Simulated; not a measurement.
Cost and result for the atomization energy of C3H9AlO, SMILES `CO[CH](C)[AlH2]` (14 atoms, 13 bonds).

```csv
atom,x (Å),y (Å),z (Å)
C1,0.4871,-1.9246,0.3668
O2,-0.5385,-1.0554,0.0032
C3,-0.0447,0.2060,-0.4347
C4,-1.2278,0.9888,-0.9836
Al5,0.7985,1.2566,1.0384
H6,1.1524,-2.1489,-0.4801
H7,0.0365,-2.8528,0.7202
H8,1.1048,-1.5093,1.1837
H9,0.6661,0.0415,-1.2631
H10,-0.9018,1.9492,-1.3931
H11,-1.7228,0.4307,-1.7844
H12,-1.9790,1.1822,-0.2118
H13,1.6416,2.5594,0.6808
H14,0.5275,0.8764,2.5578
```

The species carries charge 0 and has multiplicity 1. The geometry is a stationary point of PBE0-D4/def2-TZVP. It is one conformer, not always the lowest. Program: an electronic-structure code. All runs use 4 threads of an INTEL XEON PLATINUM 8581C on a shared host. Times are those of one run each, without the atoms' runs, and a repeat can differ threefold. Electronic energies, without spin–orbit coupling; frozen cores. CCSD(T)/CBS adds CCSD(T) − MP2 in def2-TZVPP to the MP2 limit, and its time is that of the two runs behind it. T1 = 0.011.

CCSD(T)/CBS is a level of theory with its own doubt, some kJ/mol a heavy atom from the limit and from the frozen cores, so smaller differences don't rank the functionals.

```tsv
level	functions	atomization (kcal/mol)	difference from CCSD(T)/CBS	per bond
B97M-V/def2-TZVPP	292	1194.3	6.0	0.5
revPBE-D4/def2-TZVPP	292	1179.1	-9.2	-0.7
CCSD(T)/def2-SVP	119	1135.1	-53.2	-4.1
MP2/def2-QZVPP	568	1187.7	-0.6	0.0
BLYP-D4/def2-TZVPP	292	1183.1	-5.2	-0.4
PBE-D4/def2-TZVPP (with forces)	292	1205.0	16.7	1.3
CCSD(T)/def2-TZVPP	292	1160.6	-27.7	-2.1
BHLYP-D4/def2-TZVPP	292	1158.2	-30.1	-2.3
PBE0-D4/def2-TZVPP	292	1188.0	-0.3	0.0
LDA (SPW92)/def2-TZVPP	292	1351.3	163.0	12.5
CCSD(T)/CBS(def2)	–	1188.3	0.0	0.0
r2SCANh-D4/def2-TZVPP	292	1184.0	-4.3	-0.3
CAM-B3LYP-D4/def2-TZVPP	292	1194.1	5.8	0.4
```

**Question.** Order the runs by time, with rough figures. (Best estimate.)

**Answer.** The program gave: LDA (SPW92)/def2-TZVPP 1 s; revPBE-D4/def2-TZVPP 1.3 s; BLYP-D4/def2-TZVPP 1.4 s; PBE-D4/def2-TZVPP (with forces) 1.7 s; PBE0-D4/def2-TZVPP 2 s; BHLYP-D4/def2-TZVPP 2.1 s; CAM-B3LYP-D4/def2-TZVPP 2.5 s; r2SCANh-D4/def2-TZVPP 2.9 s; CCSD(T)/def2-SVP 3.8 s; B97M-V/def2-TZVPP 4.7 s; MP2/def2-QZVPP 19 s; CCSD(T)/def2-TZVPP 120 s; CCSD(T)/CBS(def2) 2.3 min.

From r2SCAN to r2SCAN0 (25 % exact exchange), in def2-TZVPP and without D4, the atomization energy moves by −14.9 kcal/mol: exact exchange takes away binding that semilocal exchange gives to molecules. Leaving LDA and LC-ωPBE aside and taking each functional with its dispersion term where it has one, the values spread over 46.8 kcal/mol, from BHLYP-D4 to PBE-D4. LDA lies +152.4 kcal/mol from PBE without D4, its usual overbinding. The D4 term adds +9.8 kcal/mol with B3LYP and +5.2 kcal/mol with PBE0; it sums over pairs of atoms, weighted by their polarisabilities, and B3LYP, whose exchange is more repulsive, gets the larger term.

B3LYP here is the variant with VWN-RPA as its local correlation; programs differ in this.

Wall times of runs on species here (14 atoms): PBE0-D4/def2-SVP single point, 0.65 s; PBE-D4/def2-TZVPP single point, 1.7 s; BHLYP-D4/def2-TZVPP single point, 2.1 s; CCSD(T)/def2-SVP single point, 3.8 s; MP2/def2-QZVPP single point, 19 s; PBE0-D4/def2-TZVP vibrational analysis, 2 min. They ran on 4 threads of Intel Xeon Platinum 8581C. The machines were shared, so the times are rough. The program was a development build.
